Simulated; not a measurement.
Reactions of `C[SiH2]B(O)O`.

Isolated molecules relaxed with PBE0-D4/def2-TZVP; ΔE leaves out vibrations. CCSD(T)/CBS adds triple-zeta CCSD(T) − MP2 to the extrapolated MP2 energy (def2 sets, frozen cores). This one scheme is used for every species. Functionals use def2-TZVPP. Elements past krypton have def2 core potentials. For Ge, Sn outer-core shells are correlated without core-valence functions, which leaves a few kJ/mol of doubt a bond. Scalar relativity is left out up to krypton. Each species was taken in one conformer, which may not be the lowest. Close contacts that the SMILES don't draw, and that count in the energies: O···B 1.68 Å in `BCO`.

| reaction | MP2/CBS(def2) (eV) | CCSD/CBS(def2) (eV) | HF/CBS(def2) (eV) | PBE-D4 (eV) | CCSD(T)/CBS(def2) (eV) |
| --- | --- | --- | --- | --- | --- |
| `C[SiH2]B(O)O` + `O[Si](Cl)(Cl)Cl` → `OB(O)O[Si](Cl)(Cl)Cl` + `C[SiH3]` | -1.64 | -1.66 | -1.96 | -1.41 | -1.61 |
| `C[SiH2]B(O)O` + `[NH2][SnH3]` → `C[SiH2][NH][SnH3]` + `OBO` | -1.12 | -1.06 | -1.20 | -0.78 | -1.03 |
| `C[SiH2]B(O)O` + `B[SiH2]N=C` → `OB(O)[SiH3]` + `B[SiH](C)N=C` | -0.02 | -0.02 | -0.04 | 0.01 | -0.01 |
| `C[SiH2]B(O)O` + `O=C/C=C\O` → `O[B-]1(O)OC=CC=[O+]1` + `C[SiH3]` | -1.25 | -1.25 | -1.47 | -0.99 | -1.22 |
| `C[SiH2]B(O)O` + `C#CSS` → `C#CSS[SiH2]C` + `OBO` | -1.16 | -1.03 | -1.07 | -0.92 | -1.03 |
| `C[SiH2]B(O)O` + `F[B-]1(Cl)OC(C(F)(F)F)=CC(C(F)(F)F)=[O+]1` → `O[B-]1(O)OC(C(F)(F)F)=CC(C(F)(F)F)=[O+]1` + `C[SiH2]B(F)Cl` | 0.41 | 0.39 | 0.35 | 0.40 | 0.39 |
| `C[SiH2]B(O)O` + `BCO` → `BC(O)[SiH2]C` + `OBO` | -0.42 | -0.42 | -0.61 | -0.29 | -0.39 |
| `C[SiH2]B(O)O` + `OB(O)O` → `OB(O)OB(O)O` + `C[SiH3]` | -1.53 | -1.54 | -1.80 | -1.32 | -1.51 |
| `C[SiH2]B(O)O` + `[NH2][GeH3]` → `[NH2][GeH2][B](O)O` + `C[SiH3]` | -0.22 | -0.20 | -0.19 | -0.14 | -0.20 |
| `C[SiH2]B(O)O` + `FB(F)C[SiH3]` → `C[SiH2]CB(F)F` + `OB(O)[SiH3]` | -0.02 | -0.02 | -0.04 | -0.01 | -0.02 |

Largest T1 diagnostic: 0.018, for `O=C/C=C\O`.

Wall times of runs on species here (6 to 19 atoms): PBE-D4/def2-TZVPP single point (25 runs), 0.75 to 5.5 s each on 2 to 11 threads, plus one NVIDIA H100 GPU for 6 of the runs; PBE0-D4/def2-TZVP vibrational analysis (11 runs), 18 s to 3.9 min each on 2 to 4 threads. They ran on various AMD EPYC and Arm Neoverse processors (where recorded). Some hosts and some GPUs were shared with other jobs. The program was a development build.
